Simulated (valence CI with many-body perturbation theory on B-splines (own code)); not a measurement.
Ac55+: calculated level list

Level of theory: configuration interaction combined with many-body perturbation theory (CI+MBPT): six valence electrons over a frozen Dirac-Fock core [Ar] 3d10, radial functions for each j: 9 s, 9 p, 8 d, 6 f, 3 g, 1 h, with the one-electron correlation potential Σ1 (screened to all orders), the two-electron term Σ2, the three-electron term Σ3, Breit, model QED; selected single and double excitations, second order for the rest, scaled by the run's own slope (own B-spline code, finite nucleus).

The last digits are not significant, and no measured levels were compared; by estimate large intervals hold to a few tenths of a per cent, small ones and those within an open d or f shell to about a per cent. Among the levels kept, up to 630 cm⁻¹ of a level comes from second order outside the variational space, and about a tenth of that is noise between levels of different J, which matters for small intervals.

Levels 1 to 45 of 47, with energies above the lowest level, (4s^2 4p1/2^2 4p3/2^2) J=2. "Leading %" is the weight of the configuration and term that name the level; weights of strongly mixed levels are sums over their largest components and can fall short, and the name can then belong to a minority configuration. In the jj column 3d3/2^4 stands for four electrons in 3d with j = 3/2. Lifetimes count E1, E2, E3, M1 and M2 decay at the calculated energies, and are blank where another channel may lead or the interval is too uncertain; long ones can be off by a factor of two.

```tsv
No.	Configuration	Term	J	E (Ry)	Leading %	Lifetime	Leading jj
1	4s2 4p4	3P	2	0.000	68		4s^2 4p1/2^2 4p3/2^2 (99 %)
2	4s2 4p4	1S	0	0.855	64	118 ms	4s^2 4p1/2^2 4p3/2^2 (99 %)
3	4s2 4p3 4d	3D°	2	15.308	32	41.1 ps	4s^2 4p1/2^2 4p3/2 4d3/2 (99 %)
4	4s2 4p3 4d	3P°	0	15.596	63	443 ms	4s^2 4p1/2^2 4p3/2 4d3/2 (99 %)
5	4s2 4p3 4d	3D°	1	15.664	33	17.6 ps	4s^2 4p1/2^2 4p3/2 4d3/2 (99 %)
6	4s2 4p3 4d	3F°	3	15.701	28	224 ps	4s^2 4p1/2^2 4p3/2 4d3/2 (98 %)
7	4s2 4p4	3P	1	18.588	99	5.62 ns	4s^2 4p1/2 4p3/2^3 (99 %)
8	4s2 4p4	1D	2	19.002	67	10.2 ns	4s^2 4p1/2 4p3/2^3 (99 %)
9	4s2 4p3 4d	3F°	4	19.349	50	1.29 μs	4s^2 4p1/2^2 4p3/2 4d5/2 (99 %)
10	4s2 4p3 4d	3D°	2	19.722	33	2.97 ps	4s^2 4p1/2^2 4p3/2 4d5/2 (98 %)
11	4s2 4p3 4d	3D°	3	20.712	43	889 fs	4s^2 4p1/2^2 4p3/2 4d5/2 (97 %)
12	4s2 4p3 4d	3D°	1	21.093	34	1.43 ps	4s^2 4p1/2^2 4p3/2 4d5/2 (98 %)
13	4s 4p5	3P°	2	29.256	92	711 fs	4s 4p1/2^2 4p3/2^3 (92 %)
14	4s 4p5	1P°	1	30.455	52	385 fs	4s 4p1/2^2 4p3/2^3 (86 %)
15	4s2 4p2 4d2	3F	2	30.917	40	14.0 ps	4s^2 4p1/2^2 4d3/2^2 (98 %)
16	4s2 4p2 4d2	3P	0	31.804	58	10.8 ps	4s^2 4p1/2^2 4d3/2^2 (98 %)
17	4s2 4p3 4d	3F°	2	33.458	44	61.3 ps	4s^2 4p1/2 4p3/2^2 4d3/2 (98 %)
18	4s2 4p3 4d	3D°	1	33.466	44	4.12 ps	4s^2 4p1/2 4p3/2^2 4d3/2 (97 %)
19	4s2 4p3 4d	5D°	0	33.526	54	22.1 ps	4s^2 4p1/2 4p3/2^2 4d3/2 (98 %)
20	4s2 4p3 4d	3G°	3	33.832	34	14.2 ps	4s^2 4p1/2 4p3/2^2 4d3/2 (97 %)
21	4s2 4p3 4d	3G°	4	34.195	50	28.3 ns	4s^2 4p1/2 4p3/2^2 4d3/2 (99 %)
22	4s2 4p3 4d	3F°	2	34.744	66	3.49 ps	4s^2 4p1/2 4p3/2^2 4d3/2 (98 %)
23	4s2 4p2 4d2	3F	3	35.225	31	2.37 ps	4s^2 4p1/2^2 4d3/2 4d5/2 (93 %)
24	4s2 4p2 4d2	1G	4	35.494	20	4.18 ps	4s^2 4p1/2^2 4d3/2 4d5/2 (82 %)
25	4s2 4p3 4d	3D°	3	35.547	40	192 fs	4s^2 4p1/2 4p3/2^2 4d3/2 (97 %)
26	4s2 4p2 4d2	3P	2	35.614	21	1.88 ps	4s^2 4p1/2^2 4d3/2 4d5/2 (93 %)
27	4s2 4p3 4d	3P°	2	35.682	34	166 fs	4s^2 4p1/2 4p3/2^2 4d3/2 (93 %)
28	4s2 4p3 4d	3S°	1	35.822	36	141 fs	4s^2 4p1/2 4p3/2^2 4d3/2 (91 %)
29	4s2 4p2 4d2	3P	1	35.854	37	1.57 ps	4s^2 4p1/2^2 4d3/2 4d5/2 (98 %)
30	4s2 4p3 4d	3D°	1	36.503	45	164 fs	4s^2 4p1/2 4p3/2^2 4d3/2 (94 %)
31	4s2 4p3 4f	3F	3	37.058	30	1.63 ps	4s^2 4p1/2^2 4p3/2 4f5/2 (92 %)
32	4s2 4p3 4d	3D°	3	37.351	53	39.0 ps	4s^2 4p1/2 4p3/2^2 4d5/2 (99 %)
33	4s2 4p3 4d	5D°	4	37.367	53	7.16 ns	4s^2 4p1/2 4p3/2^2 4d5/2 (99 %)
34	4s2 4p3 4f	3F	2	37.395	36	1.81 ps	4s^2 4p1/2^2 4p3/2 4f5/2 (94 %)
35	4s2 4p3 4f	3D	1	37.573	56	2.02 ps	4s^2 4p1/2^2 4p3/2 4f5/2 (97 %)
36	4s2 4p3 4f	3G	4	37.750	25	1.23 ps	4s^2 4p1/2^2 4p3/2 4f5/2 (62 %)
37	4s2 4p4	3P	0	37.922	64	1.47 ns	4s^2 4p3/2^4 (98 %)
38	4s2 4p3 4d	3F°	4	37.923	70	24.6 ns	4s^2 4p1/2 4p3/2^2 4d5/2 (99 %)
39	4s2 4p3 4d	3G°	5	38.074	99	26.3 ns	4s^2 4p1/2 4p3/2^2 4d5/2 (99 %)
40	4s2 4p3 4d	3D°	1	38.112	44	3.76 ps	4s^2 4p1/2 4p3/2^2 4d5/2 (96 %)
41	4s2 4p3 4d	1S°	0	38.175	52	4.65 ps	4s^2 4p1/2 4p3/2^2 4d5/2 (97 %)
42	4s2 4p3 4f	3D	3	38.538	32	2.91 ps	4s^2 4p1/2^2 4p3/2 4f7/2 (96 %)
43	4s2 4p3 4f	3G	5	38.545	50	2.53 ps	4s^2 4p1/2^2 4p3/2 4f7/2 (98 %)
44	4s2 4p3 4f	3F	4	38.546	26	2.07 ps	4s^2 4p1/2^2 4p3/2 4f7/2 (52 %)
45	4s2 4p3 4d	3D°	2	38.829	43	62.4 ps	4s^2 4p1/2 4p3/2^2 4d5/2 (99 %)
```

The ionisation energy to 4s2 4p3 2P°_3/2 of the next ion comes out as 3411.6 eV (NIST: 3409 ± 5 eV (theoretical)). All 47 levels together are meant to be complete up to 39.260 Ry.

Time and hardware: the run behind this needed 15 min of wall time on one thread of Intel Xeon at 2.3 GHz. The host was shared with other jobs, which can slow a run.
